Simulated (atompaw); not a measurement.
## hafnium PAW (atompaw): all-electron and pseudo phase curves

* Element: hafnium (Hf)
* Generator: atompaw 4.2.0.5
* Type: PAW
* Functional: PBEsol
* Relativity: scalar-relativistic
* Frozen core: [Kr] 4d10 4f14
* Valence charge: 12
* Reference configuration: 5s2 5p6 5d2 6s1.75 6p0 (charge +0.25)
* Partial waves: 5s (bound); 6s (bound); 5p (bound); 6p (bound, empty); 5d (bound); 5d channel at 1.8 Ry
* Local potential: bessel scheme, radius 2.00 bohr
* Core correction: smooth core density matched at 2.05 bohr
* Augmentation charge: sinc compensation charge, radius 2.55 bohr; PAW radius 3.00 bohr; waves and projectors: bloechl

The phase is arctan(r·u′/u) with u = r·R(r), unwrapped; energies in Ry, scanned from -7 to 5 Ry. A pole is an energy at which the radial function vanishes at the test radius. The pseudo phase is shifted by a multiple of π to meet the all-electron one at the reference energy, and phase errors are pseudo minus all-electron; the curves can meet again beyond the range given. Levels narrower than the energy grid can be missing from the lists of poles.

Task: For each channel, where are the poles, and over which energies does the pseudopotential scatter like the atom?

Result:

| channel | radius (bohr) | reference energy (Ry) | poles, all-electron | poles, pseudo | unbroken range about the reference energy with phases within 0.05 rad | phase error 1 Ry above the reference energy (rad) |
| --- | --- | --- | --- | --- | --- | --- |
| s | 3.00 | -0.48 | -5.03, 1.24 | -5.03, 1.21 | below 3.0 | -0.002 |
| p | 3.00 | -0.19 | -2.69, 2.55 | -2.69, 2.56 | the whole range | +0.001 |
| d | 3.00 | -0.31 | 0.16, 4.87 | 0.16, 4.93 | the whole range | +0.000 |

Phases in the p channel:

```csv
E (Ry),all-electron,pseudo
-7.00,1.438,1.438
-6.52,1.432,1.432
-6.04,1.426,1.426
-5.56,1.418,1.418
-5.08,1.410,1.410
-4.60,1.399,1.399
-4.12,1.385,1.385
-3.64,1.365,1.365
-3.16,1.322,1.322
-2.68,-1.589,-1.589
-2.20,-1.781,-1.781
-1.72,-1.833,-1.833
-1.24,-1.896,-1.896
-0.76,-2.002,-2.002
-0.28,-2.238,-2.238
0.20,-2.991,-2.990
0.68,-4.073,-4.071
1.16,-4.442,-4.441
1.64,-4.585,-4.584
2.12,-4.664,-4.662
2.60,-4.718,-4.716
3.08,-4.762,-4.760
3.56,-4.805,-4.802
4.04,-4.855,-4.850
4.52,-4.926,-4.916
5.00,-5.052,-5.032
```

Timing: the atompaw run behind this took 17 s (wall time) on one thread (processor not recorded).
